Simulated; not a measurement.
CH$_{4}$BrClSi, closed shell: a relaxation.

in.yaml

```yaml
crystal:
  periodic: [false, false, false]
  atoms:
    - {symbol: Si, position_ang: [-0.725489, 0.320315, 0.585629]}
    - {symbol: Br, position_ang: [-0.365308, -1.513774, -2.003548]}
    - {symbol: C, position_ang: [0.936606, 0.478204, 0.215078]}
    - {symbol: H, position_ang: [0.423052, -0.569073, -0.986905]}
    - {symbol: H, position_ang: [-1.804755, 1.107461, -0.028138]}
    - {symbol: Cl, position_ang: [-1.434190, -1.077128, 1.840916]}
    - {symbol: H, position_ang: [1.268378, 1.333810, -0.364215]}
    - {symbol: H, position_ang: [1.701805, -0.079816, 0.741283]}
basis:
  gaussian: {orbitals: STO-3G}
hamiltonian: {xc: {name: BLYP}, dispersion: d4}
relax: {f_tol: 0.03, max_steps: 60, escape_saddle: true}
```

Run by:

```bash
dft run in.yaml --threads 4 --pin off --events-out ev --progress --plain --max-ram 9574MiB
```

Output of the program:

```
Error: invalid value for `relax.escape_saddle`: a Gaussian basis doesn't support `true`; leave it out, and run phonons on the result
```

Hardware: 4 CPU threads of an Intel Xeon, shared host. Wall time about 0.05 s.


The program refused the input.